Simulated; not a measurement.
All-electron atom: Eu2+ in [Kr] 4d10 4f7 5p6 6s2 (not the ground configuration).

Calculated with a radial shooting solver on a logarithmic mesh with Libxc functionals: Dirac Kohn-Sham, BP86, spin-unpolarised, spherical densities, point nucleus; open shells fill j = l - 1/2 first.

Energy parts (eV):
part                      energy
total                 -295234.27
kinetic                321052.45
electron-nucleus      -722983.96
Hartree                113333.09
exchange-correlation    -6635.85

Orbitals (lengths in bohr, moments of r in powers of bohr; <r^-3> diverges for s and p1/2):
| orbital | occ. | eigenvalue (eV) | <r^-3> |
|---|---|---|---|
| 1s1/2 | 2 | -48356.30 | - |
| 2s1/2 | 2 | -7958.367 | - |
| 2p1/2 | 2 | -7551.344 | - |
| 2p3/2 | 4 | -6902.958 | 9390 |
| 3s1/2 | 2 | -1770.970 | - |
| 3p1/2 | 2 | -1595.222 | - |
| 3p3/2 | 4 | -1463.047 | 1976 |
| 3d3/2 | 4 | -1159.025 | 330.8 |
| 3d5/2 | 6 | -1130.264 | 295.2 |
| 4s1/2 | 2 | -372.3072 | - |
| 4p1/2 | 2 | -304.4602 | - |
| 4p3/2 | 4 | -275.3664 | 435.7 |
| 4d3/2 | 4 | -163.7148 | 61.50 |
| 4d5/2 | 6 | -158.4996 | 54.15 |
| 5s1/2 | 0 | -69.0805 | - |
| 5p1/2 | 2 | -50.0309 | - |
| 5p3/2 | 4 | -45.7267 | 64.11 |
| 4f5/2 | 6 | -28.4882 | 7.352 |
| 4f7/2 | 1 | -27.8349 | 7.100 |
| 5d3/2 | 0 | -20.5178 | 5.256 |
| 5d5/2 | 0 | -20.0794 | 4.604 |
| 6s1/2 | 2 | -17.9457 | - |
| 6p1/2 | 0 | -13.4820 | - |
| 6p3/2 | 0 | -12.7822 | 10.64 |

The highest occupied level is 6s1/2 at -17.946 eV. The configuration is held as typed, so some empty levels lie below it. The density falls to 0.001 e/bohr^3 at r = 4.59 bohr.

Run time: the run behind this took 0.22 s on one thread (processor not recorded).
